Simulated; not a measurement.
Nudged elastic band run: FH6OPSi

The input (input.yaml):

```yaml
crystal:
  periodic: [false, false, false]
  atoms:
    - { symbol: Si, position_ang: [-0.249983, 0.427185, -0.133799] }
    - { symbol: H, position_ang: [-0.084384, 0.707055, 1.317553] }
    - { symbol: F, position_ang: [1.234045, 0.356182, -0.751532] }
    - { symbol: H, position_ang: [-1.011627, 1.478305, -0.841021] }
    - { symbol: O, position_ang: [-1.068429, -0.974648, -0.393919] }
    - { symbol: H, position_ang: [-0.757817, -1.748442, 0.092308] }
    - { symbol: P, position_ang: [1.795624, -2.856848, 1.376508] }
    - { symbol: H, position_ang: [0.740328, -3.502826, 0.669654] }
    - { symbol: H, position_ang: [2.038398, -1.912056, 0.344467] }
    - { symbol: H, position_ang: [0.917443, -1.991407, 2.08888] }
basis:
  gaussian: { orbitals: "6-31G*" }
hamiltonian:
  xc: pbe0
  dispersion: d4
neb:
  order_check: false
  images: 7
  f_tol: 0.05
  max_iterations: 58
  final_atoms:
    - { symbol: Si, position_ang: [0.27877822, -0.405957, -0.43031653] }
    - { symbol: H, position_ang: [-0.0800992, -0.0383878, 2.99065652] }
    - { symbol: F, position_ang: [1.07123735, 0.23595921, -1.67740141] }
    - { symbol: H, position_ang: [-0.15855876, 0.67960737, 0.47380151] }
    - { symbol: O, position_ang: [-1.11666107, -1.11891158, -0.94164515] }
    - { symbol: H, position_ang: [-1.03151735, -1.92095082, -1.47094511] }
    - { symbol: P, position_ang: [1.75895933, -1.77215053, 0.57274497] }
    - { symbol: H, position_ang: [0.76983953, -2.53554803, 1.25284896] }
    - { symbol: H, position_ang: [1.85078539, -2.67393262, -0.5259752] }
    - { symbol: H, position_ang: [0.21083457, -0.46722819, 3.52533044] }
  initial_path:
    images:
      - { positions_ang: [[-0.249983, 0.427185, -0.133799], [-0.084384, 0.707055, 1.317553], [1.234045, 0.356182, -0.751532], [-1.011627, 1.478305, -0.841021], [-1.068429, -0.974648, -0.393919], [-0.757817, -1.748442, 0.092308], [1.795624, -2.856848, 1.376508], [0.740328, -3.502826, 0.669654], [2.038398, -1.912056, 0.344467], [0.917443, -1.991407, 2.08888]] }
      - { positions_ang: [[-0.19150796, 0.31878603, -0.10071808], [-0.06825434, 0.52900588, 1.44029482], [1.29658537, 0.27177355, -0.6956137], [-0.93941838, 1.40194375, -0.75326086], [-0.99705716, -1.07870481, -0.43581632], [-0.87616893, -1.77721823, 0.12177806], [1.67414269, -2.62996456, 1.22854596], [0.68862636, -3.41021522, 0.6684823], [2.14974575, -1.95216201, 0.25724972], [0.81690459, -1.69074438, 2.0381571]] }
      - { positions_ang: [[-0.13303292, 0.21038705, -0.06763716], [-0.05212468, 0.35095676, 1.56303664], [1.35912575, 0.18736509, -0.6396954], [-0.86720977, 1.3255825, -0.66550072], [-0.92568531, -1.18276162, -0.47771365], [-0.99452085, -1.80599446, 0.15124813], [1.55266139, -2.40308112, 1.08058391], [0.63692472, -3.31760444, 0.6673106], [2.26109349, -1.99226801, 0.17003245], [0.71636619, -1.39008175, 1.9874342]] }
      - { positions_ang: [[-0.07455788, 0.10198808, -0.03455624], [-0.03599502, 0.17290763, 1.68577846], [1.42166612, 0.10295664, -0.5837771], [-0.79500115, 1.24922125, -0.57774058], [-0.85431347, -1.28681843, -0.51961097], [-1.11287278, -1.83477069, 0.18071819], [1.43118008, -2.17619768, 0.93262187], [0.58522308, -3.22499366, 0.6661389], [2.37244124, -2.03237402, 0.08281517], [0.61582778, -1.08941913, 1.93671131]] }
      - { positions_ang: [[-0.01608283, -0.00641089, -0.00147532], [-0.01986537, -0.00514149, 1.80852028], [1.4842065, 0.01854819, -0.5278588], [-0.72279254, 1.17285999, -0.48998044], [-0.78294163, -1.39087524, -0.56150829], [-1.2312247, -1.86354692, 0.21018826], [1.30969877, -1.94931424, 0.78465982], [0.53352143, -3.13238288, 0.6649672], [2.48378898, -2.07248003, -0.00440211], [0.51528938, -0.7887565, 1.88598841]] }
      - { positions_ang: [[0.05763243, -0.10629742, -0.10868562], [-0.03492383, -0.01345307, 2.10405434], [1.38096421, 0.07290094, -0.81524446], [-0.58173409, 1.04954684, -0.24903496], [-0.86637149, -1.32288432, -0.65654251], [-1.18129786, -1.8778979, -0.21009508], [1.42201391, -1.90502331, 0.73168111], [0.59260096, -2.98317416, 0.81193764], [2.32553808, -2.22284317, -0.13479538], [0.43917568, -0.70837442, 2.29582392]] }
      - { positions_ang: [[0.13134769, -0.20618395, -0.21589592], [-0.04998228, -0.02176465, 2.3995884], [1.27772192, 0.1272537, -1.10263011], [-0.44067565, 0.92623368, -0.00808947], [-0.94980135, -1.25489341, -0.75157672], [-1.13137103, -1.89224887, -0.63037842], [1.53432905, -1.86073238, 0.67870239], [0.65168048, -2.83396545, 0.95890808], [2.16728718, -2.37320632, -0.26518865], [0.36306197, -0.62799235, 2.70565942]] }
      - { positions_ang: [[0.20506296, -0.30607047, -0.32310622], [-0.06504074, -0.03007622, 2.69512246], [1.17447963, 0.18160645, -1.39001576], [-0.29961721, 0.80292052, 0.23285602], [-1.03323121, -1.1869025, -0.84661094], [-1.08144419, -1.90659985, -1.05066177], [1.64664419, -1.81644145, 0.62572368], [0.71076001, -2.68475674, 1.10587852], [2.00903628, -2.52356947, -0.39558193], [0.28694827, -0.54761027, 3.11549493]] }
      - { positions_ang: [[0.27877822, -0.405957, -0.43031653], [-0.0800992, -0.0383878, 2.99065652], [1.07123735, 0.23595921, -1.67740141], [-0.15855876, 0.67960737, 0.47380151], [-1.11666107, -1.11891158, -0.94164515], [-1.03151735, -1.92095082, -1.47094511], [1.75895933, -1.77215053, 0.57274497], [0.76983953, -2.53554803, 1.25284896], [1.85078539, -2.67393262, -0.5259752], [0.21083457, -0.46722819, 3.52533044]] }
```

Run as:

```bash
$ dft run input.yaml --threads 1 --pin off --max-ram 2048MiB --backend cpu --events-out ev --progress --plain --runs-dir out
```

Output, in part (warnings, iteration lines, the closing report on the highest movable image, with atoms numbered from 0):

```
NEB end point (image 0): max|allowed force component| = 1.894e-2 eV/Å (the criterion of neb.relax_end_points is 1.000e-2)
NEB end point (image 8): max|allowed force component| = 2.289e-2 eV/Å (the criterion of neb.relax_end_points is 1.000e-2)
NEB iter   1: max|band force component| = 4.474e1 eV/Å  barrier→ = 7.5973 eV  barrier← = 7.5942 eV  Δτ_max = 0.2000 Å  (228 SCF iters)
NEB iter   2: max|band force component| = 3.869e0 eV/Å  barrier→ = 3.8819 eV  barrier← = 3.8787 eV  Δτ_max = 0.2000 Å  (209 SCF iters)
NEB iter   3: max|band force component| = 2.587e0 eV/Å  barrier→ = 3.2243 eV  barrier← = 3.2211 eV  Δτ_max = 0.2000 Å  (191 SCF iters)
NEB iter   4: max|band force component| = 1.499e0 eV/Å  barrier→ = 2.4494 eV  barrier← = 2.4463 eV  Δτ_max = 0.1953 Å  (197 SCF iters)
NEB iter   5: max|band force component| = 1.950e0 eV/Å  barrier→ = 2.3149 eV  barrier← = 2.3118 eV  Δτ_max = 0.1001 Å  (190 SCF iters)
NEB iter   6: max|band force component| = 1.387e0 eV/Å  barrier→ = 2.2083 eV  barrier← = 2.2051 eV  Δτ_max = 0.0994 Å  (196 SCF iters)
NEB iter   7: max|band force component| = 1.267e0 eV/Å  barrier→ = 2.0862 eV  barrier← = 2.0830 eV  CI = image 4  Δτ_max = 0.1996 Å  (194 SCF iters)
NEB iter   8: max|band force component| = 1.490e0 eV/Å  barrier→ = 2.6873 eV  barrier← = 2.6842 eV  CI = image 4  Δτ_max = 0.1015 Å  (193 SCF iters)
NEB iter   9: max|band force component| = 1.265e0 eV/Å  barrier→ = 2.8288 eV  barrier← = 2.8256 eV  CI = image 4  Δτ_max = 0.2000 Å  (196 SCF iters)
NEB iter  10: max|band force component| = 1.884e0 eV/Å  barrier→ = 3.1116 eV  barrier← = 3.1084 eV  CI = image 4  Δτ_max = 0.1007 Å  (193 SCF iters)
NEB iter  11: max|band force component| = 1.321e0 eV/Å  barrier→ = 3.0117 eV  barrier← = 3.0085 eV  CI = image 4  Δτ_max = 0.2000 Å  (192 SCF iters)
NEB iter  12: max|band force component| = 2.990e-1 eV/Å  barrier→ = 2.8968 eV  barrier← = 2.8936 eV  CI = image 4  Δτ_max = 0.2000 Å  (194 SCF iters)
NEB iter  13: max|band force component| = 1.543e-1 eV/Å  barrier→ = 2.8474 eV  barrier← = 2.8442 eV  CI = image 4  Δτ_max = 0.0626 Å  (198 SCF iters)
NEB iter  14: max|band force component| = 1.729e-1 eV/Å  barrier→ = 2.8407 eV  barrier← = 2.8375 eV  CI = image 4  Δτ_max = 0.0313 Å  (195 SCF iters)
NEB iter  15: max|band force component| = 1.315e-1 eV/Å  barrier→ = 2.8368 eV  barrier← = 2.8337 eV  CI = image 4  Δτ_max = 0.0313 Å  (194 SCF iters)
NEB iter  16: max|band force component| = 1.215e-1 eV/Å  barrier→ = 2.8347 eV  barrier← = 2.8316 eV  CI = image 4  Δτ_max = 0.0311 Å  (197 SCF iters)
NEB iter  17: max|band force component| = 6.269e-2 eV/Å  barrier→ = 2.8342 eV  barrier← = 2.8311 eV  CI = image 4  Δτ_max = 0.0194 Å  (186 SCF iters)
NEB iter  18: max|band force component| = 7.125e-2 eV/Å  barrier→ = 2.8335 eV  barrier← = 2.8304 eV  CI = image 4  Δτ_max = 0.0097 Å  (156 SCF iters)
NEB iter  19: max|band force component| = 3.694e-2 eV/Å  barrier→ = 2.8333 eV  barrier← = 2.8301 eV  CI = image 4  Δτ_max = 0.0000 Å  (340 SCF iters)
Total energy: -22014.47710699 eV, -809.0171117334 hartree
Atom 0 at     0.035050    -0.137599     0.080726 Å, force    -0.016935    -0.009262    -0.002738 eV/Å
Atom 1 at     0.036823     0.213534     1.748977 Å, force    -0.002818     0.005153     0.017753 eV/Å
Atom 2 at     1.413126     0.298291    -0.611865 Å, force     0.019464     0.001548    -0.004965 eV/Å
Atom 3 at    -0.772871     1.096159    -0.020016 Å, force    -0.004153     0.002226    -0.000558 eV/Å
Atom 4 at    -1.026338    -1.222209    -0.534014 Å, force     0.019919     0.001178     0.018383 eV/Å
Atom 5 at    -0.718535    -2.139018    -0.526834 Å, force    -0.013963    -0.010068    -0.017834 eV/Å
Atom 6 at     1.553630    -2.105604     1.112784 Å, force     0.002344    -0.004844    -0.015084 eV/Å
Atom 7 at     0.538579    -3.104811     1.145431 Å, force     0.003289     0.008959     0.000447 eV/Å
Atom 8 at     1.921573    -2.335045    -0.238290 Å, force    -0.004486    -0.000892     0.010684 eV/Å
Atom 9 at     0.572562    -0.581199     1.612199 Å, force    -0.002661     0.006001    -0.006087 eV/Å
Dipole moment:    -0.277116    -0.103482     0.045026 e Å
```

The forces met the threshold. Neighbouring images differ by up to 2.1 eV, so the band resolves the path poorly. A vibrational analysis at the climbing image gives one clearly imaginary mode, 1313i cm⁻¹: a first-order saddle point. The orbitals stay closed-shell, which can raise the energy where a bond breaks towards radicals; this wasn't checked here.

Final band (atoms are numbered from 1 in the order of the input):

```
image  path coordinate (Å)  energy (kcal/mol)  Si1–H2 (Å)  P7–H10 (Å)  Si1–P7 (Å)
    0                 0.00                0.0        1.49        1.42        4.15
    1                 0.79                0.1        1.49        1.42        4.10
    2                 1.58                1.8        1.49        1.42        3.75
    3                 2.37               18.0        1.51        1.47        3.18
    4                 3.15               65.3        1.70        1.88        2.69
    5                 4.00               30.1        2.24        2.21        2.35
    6                 4.86                8.0        2.77        2.50        2.28
    7                 5.71                1.0        3.25        2.91        2.26
    8                 6.56                0.1        3.46        3.58        2.25
```

Time of the run: 8.4 min on 1 thread of Arm Neoverse V1, on a shared host, peak memory 0.16 GiB.
